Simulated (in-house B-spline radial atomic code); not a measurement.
## The protactinium ion Pa²⁺: [Ar] (3d3/2)4 (3d5/2)5 4s2 4p6 4d10 4f14 5s2 5p6 5d10 5f2 6s2 6p6 7s2 (with a hole in an inner shell)

Computed with an all-electron radial atomic-structure program (B-spline basis): Dirac-Hartree-Fock, average of the jj configuration, Fermi nucleus of rms radius 5.69952 fm.

Effective charges: Z_r = [3n² - l(l+1)]/(2<r>) from the radius, Z_e = n√(-2ε) from the energy, and Slater's rules. Values are occupation-weighted means over j. An effective charge above Z reflects the relativistic contraction of the inner shells.

```json
{"shell": "1s", "electrons": "2", "ε (eV)": "-113550", "<r> (bohr)": "0.01388", "Z_r": "108.08", "Z_e": "91.35", "Slater": "90.70"}
{"shell": "2s", "electrons": "2", "ε (eV)": "-21413", "<r> (bohr)": "0.05745", "Z_r": "104.43", "Z_e": "79.34", "Slater": "86.85"}
{"shell": "2p", "electrons": "6", "ε (eV)": "-18198", "<r> (bohr)": "0.05334", "Z_r": "93.73", "Z_e": "73.14", "Slater": "86.85"}
{"shell": "3s", "electrons": "2", "ε (eV)": "-5529.7", "<r> (bohr)": "0.149", "Z_r": "90.59", "Z_e": "60.48", "Slater": "79.75"}
{"shell": "3p", "electrons": "6", "ε (eV)": "-4605.4", "<r> (bohr)": "0.1521", "Z_r": "82.17", "Z_e": "55.19", "Slater": "79.75"}
{"shell": "3d", "electrons": "9", "ε (eV)": "-3670.8", "<r> (bohr)": "0.1398", "Z_r": "75.09", "Z_e": "49.28", "Slater": "70.20"}
{"shell": "4s", "electrons": "2", "ε (eV)": "-1474.9", "<r> (bohr)": "0.3232", "Z_r": "74.25", "Z_e": "41.65", "Slater": "64.10"}
{"shell": "4p", "electrons": "6", "ε (eV)": "-1162", "<r> (bohr)": "0.3445", "Z_r": "66.76", "Z_e": "36.97", "Slater": "64.10"}
{"shell": "4d", "electrons": "10", "ε (eV)": "-801.03", "<r> (bohr)": "0.3583", "Z_r": "58.61", "Z_e": "30.69", "Slater": "52.85"}
{"shell": "4f", "electrons": "14", "ε (eV)": "-434.07", "<r> (bohr)": "0.3541", "Z_r": "50.84", "Z_e": "22.59", "Slater": "41.45"}
{"shell": "5s", "electrons": "2", "ε (eV)": "-359.19", "<r> (bohr)": "0.6775", "Z_r": "55.35", "Z_e": "25.69", "Slater": "34.35"}
{"shell": "5p", "electrons": "6", "ε (eV)": "-257.77", "<r> (bohr)": "0.7534", "Z_r": "48.45", "Z_e": "21.76", "Slater": "34.35"}
{"shell": "5d", "electrons": "10", "ε (eV)": "-134.46", "<r> (bohr)": "0.8853", "Z_r": "38.97", "Z_e": "15.72", "Slater": "20.85"}
{"shell": "6s", "electrons": "2", "ε (eV)": "-77.07", "<r> (bohr)": "1.48", "Z_r": "36.49", "Z_e": "14.28", "Slater": "12.55"}
{"shell": "6p", "electrons": "6", "ε (eV)": "-48.21", "<r> (bohr)": "1.762", "Z_r": "30.09", "Z_e": "11.29", "Slater": "12.55"}
{"shell": "5f", "electrons": "2", "ε (eV)": "-30.46", "<r> (bohr)": "1.313", "Z_r": "23.99", "Z_e": "7.48", "Slater": "13.65"}
{"shell": "7s", "electrons": "2", "ε (eV)": "-18.703", "<r> (bohr)": "3.486", "Z_r": "21.08", "Z_e": "8.21", "Slater": "4.85"}
```

The least bound orbital is 7s1/2 at -18.7 eV, and it is also the most diffuse (<r> = 3.486 bohr). The part-filled 3d shell lies below the filled 7s shell in orbital energy.

For the 1s electron the small component carries 12.4 % of the norm, the zero-frequency Breit interaction raises the level by 492.2 eV, self-energy by 334.9 eV, and vacuum polarisation lowers it by 82.2 eV.

The calculation behind this took 1.5 s of wall time on one thread (processor not recorded).
